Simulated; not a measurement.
Species: C₂H₆BFO₂ (charge 0, singlet). SMILES: COB(F)OC

Atoms: B1, F2, O3, C4, O5, C6, H7, H8, H9, H10, H11, H12. Bonds: B1-F2, B1-O3, B1-O5, O3-C4, C4-H7, C4-H8, C4-H9, O5-C6, C6-H10, C6-H11, C6-H12.

Optimised bond lengths (Å) and angles (degrees) at several levels: PBE/def2-TZVP with the program; r2SCAN/def2-TZVP with the program; B3LYP-D3(BJ)/def2-TZVP with the program; PBE0/def2-TZVP with the program; wB97X-V/def2-TZVP with the program. The other four optimisations started from a B3LYP-D3(BJ) geometry. The O3-C4-H angles indicate that at wB97X-V the C4 methyl group turned to a different rotamer, so the angles in that column reflect a change of conformation as well as of functional.

| coordinate | PBE/def2-TZVP | r2SCAN/def2-TZVP | B3LYP-D3(BJ)/def2-TZVP | PBE0/def2-TZVP | wB97X-V/def2-TZVP |
|---|---|---|---|---|---|
| B1-F2 | 1.360 | 1.348 | 1.351 | ___ | 1.351 |
| B1-O3 | 1.362 | 1.352 | 1.351 | ___ | 1.354 |
| O3-C4 | 1.428 | 1.423 | 1.423 | ___ | 1.423 |
| C4-H7 | 1.100 | 1.092 | 1.091 | 1.092 | 1.094 |
| C4-H8 | 1.099 | 1.092 | 1.090 | 1.092 | 1.094 |
| F2-B1-O3 | 121.1 | 120.9 | 120.7 | 120.9 | 120.3 |
| O3-B1-O5 | 117.8 | 118.2 | 118.6 | ___ | 119.4 |
| B1-O3-C4 | 122.2 | 122.1 | 123.1 | ___ | 120.2 |
| O3-C4-H7 | 108.7 | 108.7 | 108.8 | ___ | 111.1 |
| O3-C4-H8 | 112.1 | 111.9 | 111.9 | 112.1 | 111.1 |

### Question
Some entries are withheld; supply them.

### Answer

- B1-F2, PBE0/def2-TZVP: 1.344
- B1-O3, PBE0/def2-TZVP: 1.349
- O3-C4, PBE0/def2-TZVP: 1.411
- O3-B1-O5, PBE0/def2-TZVP: 118.3
- B1-O3-C4, PBE0/def2-TZVP: 122.8
- O3-C4-H7, PBE0/def2-TZVP: 109.0
